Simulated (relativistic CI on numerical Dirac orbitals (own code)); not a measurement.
# Lr²⁹⁺: computed level list

Calculated at this level of theory: Dirac-Coulomb-Breit CI, separate exchange-only KLI orbitals for each configuration, model QED, unscaled Slater integrals (own radial code, finite nucleus).

Configuration list (outside the closed core [Kr] 4d10 4f14): 5s2.5p6.5d6, 5s2.5p6.5d5.5f, 5s2.5p5.5d7, 5s2.5p4.5d8, 5s2.5p6.5d5.6s, 5s2.5p6.5d5.5g, 5s.5p6.5d7, 5s2.5p6.5d5.6p, 5s2.5p6.5d4.5f.6s, 5s2.5p6.5d4.6s2, 5p6.5d8, 5s2.5p6.5d5.6d, 5s2.5p6.5d5.7s, 5s.5p6.5d6.6s, 5s.5p6.5d5.6s2, 5p6.5d7.6s. Levels of other configurations are missing.

```csv
No.,Configuration,Term,J,E (cm⁻¹),%,Landé g,Lifetime (s)
41,5p5.5d7(2P),3D°,3,1306739,13,1.193,2.43e-11
42,5p5.5d7(2D),3F°,4,1308514,38,1.204,1.44e-10
43,5p5.5d7(2D),3P°,2,1312719,32,1.249,6.70e-11
44,5p5.5d7(2D),3P°,1,1316102,15,1.214,2.55e-11
45,5d5(2F).5f,3F°,2,1332252,24,1.009,3.25e-10
46,5d5(2F).5f,3H°,4,1338066,15,1.094,2.04e-11
47,5s2.5p6.5d5.5f,3G°,5,1341456,17,1.114,1.31e-10
48,5p5.5d7(2D),3D°,3,1346457,42,1.255,1.30e-11
49,5d5(4P).5f,5D°,0,1347703,40,,4.22e-09
50,5p5.5d7(2P),3D°,3,1358011,20,1.222,7.06e-12
51,5p5.5d7(2D),3D°,1,1371959,25,1.114,1.51e-11
52,5d5(4P).5f,5G°,6,1383239,30,1.226,1.55e-08
53,5d5(4P).5f,5D°,1,1383832,23,1.277,7.78e-12
54,5d5(2D).5f,3F°,4,1389161,19,1.219,8.09e-12
55,5d5(2F).5f,3D°,2,1415280,18,1.196,6.94e-12
56,5p5.5d7(4F),5G°,5,1418809,58,1.245,6.90e-11
57,5d5(2D).5f,3G°,5,1419845,17,1.105,5.75e-12
58,5d5(2F).5f,3G°,3,1422651,20,1.110,6.79e-12
59,5p5.5d7(2H),3H°,6,1433604,48,1.170,9.29e-11
60,5p5.5d7(4F),5F°,4,1434195,34,1.211,3.96e-11
61,5p5.5d7(4F),3D°,2,1436138,34,1.212,2.23e-11
62,5p5.5d7(4P),3D°,3,1441985,24,1.220,2.83e-11
63,5p5.5d7(4P),5D°,4,1442564,37,1.260,3.47e-11
64,5p5.5d7(4P),3P°,1,1444786,43,1.472,3.04e-11
65,5p5.5d7(4F),5D°,3,1444906,22,1.240,3.24e-11
66,5p5.5d7(4F),5D°,0,1452065,24,,2.71e-11
67,5p5.5d7(4P),5P°,2,1452931,15,1.328,2.06e-11
68,5p5.5d7(2F),3F°,4,1457588,24,1.161,6.08e-11
69,5p5.5d7(2H),3H°,5,1458024,30,1.125,2.52e-11
70,5d5(4P).5f,3D°,1,1461325,31,0.770,6.86e-12
71,5p5.5d7(2F),3F°,3,1467036,17,1.147,2.32e-11
72,5p5.5d7(2F),3F°,2,1471920,26,1.088,3.45e-11
73,5p5.5d7(2H),3H°,6,1472620,35,1.108,3.66e-11
74,5p5.5d7(4P),3D°,1,1473436,23,0.985,2.37e-11
75,5d5(4G).5f,5I°,4,1473551,19,1.066,5.52e-11
76,5p5.5d7(2G),3F°,2,1474856,14,1.137,2.74e-11
77,5p5.5d7(2H),3I°,7,1475323,94,1.139,2.60e-10
78,5p5.5d7(2D),3D°,3,1476977,18,1.077,4.46e-11
79,5d5(2F).5f,3D°,1,1479793,23,0.793,2.86e-11
80,5d5(4G).5f,5I°,5,1482376,14,1.097,6.86e-11
81,5d5(2H).5f,3F°,4,1484986,21,1.139,4.75e-11
82,5p5.5d7(2H),3G°,4,1487690,32,1.068,6.84e-11
83,5d5(4G).5f,5G°,2,1488850,15,1.128,2.53e-11
84,5p5.5d7(2G),3F°,3,1489536,17,1.007,4.24e-11
85,5p5.5d7(2F),3G°,5,1492327,35,1.086,1.10e-10
```

Energies count from the lowest computed level; ° marks odd parity; lifetimes are radiative, by E1, M1, E2, M2 decay to levels of this space only. Percentages are summed over parent terms; the parents shown are those of the largest component, closed shells are left out there.

The mean weight of the leading LS term, summed over parents, in these 45 levels is 27 %, and that of the leading jj configuration (from the same eigenvectors) 69 %, so jj coupling describes them better and the LS labels are nominal.

At this charge energies of transitions that change n are usually good to better than 1 %, and those within a shell (Δn = 0) to a few per cent. Terms inside the open d or f shell come out 10 to 20 % too wide with unscaled integrals.

LS names give the leading component of a level, which can be under half, so a name can repeat, a term be missing and a line seem to break the LS rules.

The run behind this took 3.4 s of wall time on one thread (processor not recorded).
